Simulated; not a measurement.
The numbers below are computed, except where a source is named.
Kinetic energies: the exact non-interacting value of the Kohn-Sham orbitals and orbital-free approximations, in hartree. Species: Am2+ [Rn] 5f7; Re+ [Xe] 4f14 5d5 6s1; Rb [Kr] 5s1; Eu [Xe] 4f7 6s2. Level of theory: non-relativistic Kohn-Sham, exchange-only PBE, spin-polarised, spherical densities, point nucleus (a radial shooting solver on a logarithmic mesh with Libxc functionals). Every spin shell is full or empty, so the densities are truly spherical. Functionals are evaluated on that one density, not self-consistently.

functional         Am2+      Re+       Rb       Eu
exact           27693.8  15783.5  2937.93  10422.9
Thomas-Fermi      26489    15034   2767.1   9900.1
von Weizsacker   9252.5   5714.9   1349.2   4012.2
TF + vW           35741    20749   4116.3    13912
TF + vW/9         27517    15669   2917.0    10346
TF + vW/5         28339    16177   3036.9    10703
Thakkar           27469    15659   2923.8    10347
LKT               31829    18354   3571.1    12244
DePristo-Kress    27642    15748   2935.9    10402
Ernzerhof         27570    15704   2926.8    10371

Timing: 4 timed runs behind this needed 0.16 to 0.29 s of wall time each, on one thread (processor not recorded).
